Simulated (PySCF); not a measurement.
Method: B3LYP-D3(BJ)/def2-TZVP // TPSS-D3(BJ)/def2-SVP (PySCF 2.14.0). All species are isolated molecules in the gas phase. B3LYP has the VWN-RPA correlation part, as in Gaussian. 

Reference species: [Pt(CO)4] (neutral, multiplicity 1).

```
Property    Result
--------  --------
HOMO      -7.57 eV
LUMO      -1.41 eV
```

Changed species: [Pt(CO)3(CNH)] (L = CNH; the reference has L = CO).

Predict the effect on the HOMO and LUMO.

the HOMO increases by 0.69 eV, to -6.88 eV; the LUMO rises by 0.47 eV, to -0.94 eV.
